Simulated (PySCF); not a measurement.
# Finite-field polarisability of Ne(2+) (neon, charge +2)

[He] 2s2 2p4, high-spin 3P determinant. All numbers are calculated (PySCF 2.14, the spin-free X2C one-electron Hamiltonian (Gaussian nucleus), in x2c-QZVPPall with one added diffuse shell each of s, p, d, f type (8s5p4d3f1g, 73 functions)). Frozen: 1s2. Energy changes in a uniform field (μhartree):

```tsv
axis	F (au)	HF	MP2	CCSD	CCSD(T)
x	0.015	-101.288	-101.667	-101.561	-101.655
x	0.03	-405.166	-406.691	-406.265	-406.641
y	0.017	-98.280	-100.798	-101.157	-101.354
y	0.034	-393.199	-403.281	-404.718	-405.506
```

By symmetry the remaining axis equals x.

(1) Derive α along x at CCSD(T) from the two fields.

(2) And the mean polarisability at each level?

## Answers

(1) With ΔE = −αF²/2 − γF⁴/24, α = −(16 ΔE(F) − ΔE(2F))/(6F²) = 0.9036 bohr³.

(2) The components xx, yy, zz at CCSD(T) are 0.9036, 0.7014, 0.9036, the third axis being equal by symmetry to one of the two computed. Means: HF 0.8269, MP2 0.8350, CCSD 0.8352, CCSD(T) 0.8362 bohr³.
